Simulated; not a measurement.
A set of 12 reactions (redistribution), with CCSD(T)/CBS values in kJ/mol:

```
                                                                                                         reaction     ΔE
                                        `CB(N)[SiH2]C#N` + `O[SiH2]N[SiH3]` → `N#C[SiH2]N[SiH3]` + `CB(N)[SiH2]O`   33.0
                                                            `CC[Si]O` + `S[CH2][ZnH]` → `CC[Si]S` + `O[CH2][ZnH]`   94.7
                            `BS[SiH](C)Cl` + `C=C[N]([GeH3])[SiH2]Cl` → `B[N]([GeH3])C=C` + `C[SiH](Cl)S[SiH2]Cl`  -51.3
                                                    `B[Se]CC` + `N[SiH2][SiH2]Cl` → `B[Se][SiH2]Cl` + `CC[SiH2]N`  -90.9
                              `[Cl][GeH2][GeH3]` + `[F][Ga]([SH])[Cl]` → `[F][Ga]([Cl])[GeH3]` + `[SH][GeH2][Cl]`   18.8
                                                    `OBOCO` + `O[SiH2][NH][AlH2]` → `OB[NH][AlH2]` + `OCO[SiH2]O`  -12.8
`C[N](C)[Hf]([SeH])([N](C)C)[N](C)C` + `C[CH2][AlH][I]` → `C[CH2][AlH][SeH]` + `C[N](C)[Hf]([I])([N](C)C)[N](C)C`  -30.3
                                 `C[SiH2][NH][AlH2]` + `CC1([SiH3])BO1` → `[CH3][AlH][NH][SiH2]C` + `[SiH3]C1BO1`  -34.5
                                       `C[NH][Al]([CH3])[F]` + `C#C[SiH2]F` → `C#[C][Al]([CH3])[F]` + `CN[SiH2]F`   -5.5
                                                          `C=C[SiH2][SiH3]` + `OBCl` → `C=C[SiH2]Cl` + `OB[SiH3]`   22.9
                                                    `O[B](Cl)[GaH2]` + `FCC=[Se]` → `FC[B](Cl)[GaH2]` + `OC=[Se]`  143.7
                                                 `[NH2][AlH][CH2][GeH3]` + `BO` → `[NH2][AlH2]` + `BO[CH2][GeH3]`  117.4
```

Program: an electronic-structure code. Geometries: PBE0-D4/def2-TZVP. ΔE: electronic, gas phase. CCSD(T)/CBS adds triple-zeta CCSD(T) − MP2 to the extrapolated MP2 energy (def2 sets, frozen cores). This one scheme is used for every species. DFT in def2-TZVPP. B3LYP here is the variant with VWN-RPA as its local correlation; programs differ in this. Elements past krypton have def2 core potentials. For Ga, Ge, Hf, I, Se outer-core shells are correlated without core-valence functions, which leaves a few kJ/mol of doubt a bond. Scalar relativity is left out up to krypton. One conformer a species, not always the lowest.

(1) Give the mean, mean absolute and largest difference (level minus CCSD(T)/CBS, kJ/mol) for: PBE-D4, r2SCAN-D4, B3LYP-D4, ωB97X-V, B2PLYP, PBE, r2SCAN, B3LYP, MP2/def2-TZVPP, SCS-MP2/def2-TZVPP, CCSD/def2-TZVPP, HF/def2-QZVPP, SCS-MP2/def2-QZVPP, HF/CBS(def2). (An estimate is asked.)

The largest T1 diagnostic in the set is 0.017, for `OC=[Se]` (customary mark 0.02).

CCSD(T)/CBS is a level of theory with its own doubt, and the functionals carry their triple-zeta basis error, so these figures describe this set and don't rank the functionals.

## Answers

(1) The calculation gave: 
| level | mean | mean absolute | largest |
| --- | --- | --- | --- |
| PBE-D4 | -1.7 | 6.9 | -18.3 |
| r2SCAN-D4 | -1.1 | 3.6 | -12.8 |
| B3LYP-D4 | -2.0 | 4.1 | -11.4 |
| ωB97X-V | -1.6 | 2.7 | -10.2 |
| B2PLYP | -1.2 | 2.0 | -7.8 |
| PBE | -2.2 | 7.1 | -17.8 |
| r2SCAN | -1.2 | 3.6 | -12.6 |
| B3LYP | -2.7 | 4.4 | -14.3 |
| MP2/def2-TZVPP | 1.3 | 2.6 | 5.4 |
| SCS-MP2/def2-TZVPP | 0.5 | 2.0 | 4.4 |
| CCSD/def2-TZVPP | 0.5 | 1.3 | -4.1 |
| HF/def2-QZVPP | -2.2 | 4.4 | -15.3 |
| SCS-MP2/def2-QZVPP | 0.2 | 2.0 | 4.0 |
| HF/CBS(def2) | -2.2 | 4.4 | -15.4 |

Wall times of runs on species here (5 to 30 atoms): PBE-D4/def2-TZVPP single point (48 runs), 0.75 to 9.5 s each on 2 to 11 threads, plus one NVIDIA H100 GPU for 5 of the runs; B3LYP-D4/def2-TZVPP single point (48 runs), 0.85 to 11 s each on 2 to 11 threads, plus one NVIDIA H100 GPU for 5 of the runs; wB97X-V/def2-TZVPP single point (48 runs), 2.3 to 14 s each on 2 to 11 threads, plus one NVIDIA H100 GPU for 5 of the runs; MP2/def2-QZVPP single point (40 runs), 6 to 52 s each on 2 to 11 threads, plus one NVIDIA H100 GPU for 5 of the runs; CCSD(T)/def2-QZVPP single point (6 runs), 6.5 s to 4.8 min each on 2 threads, plus one NVIDIA H100 GPU for 3 of the runs; PBE0-D4/def2-TZVP vibrational analysis (31 runs), 13 s to 6.8 min each on 2 to 4 threads. They ran on various AMD EPYC, Arm Neoverse and Intel Xeon processors (where recorded). Some hosts and some GPUs were shared, and the program was a development build.
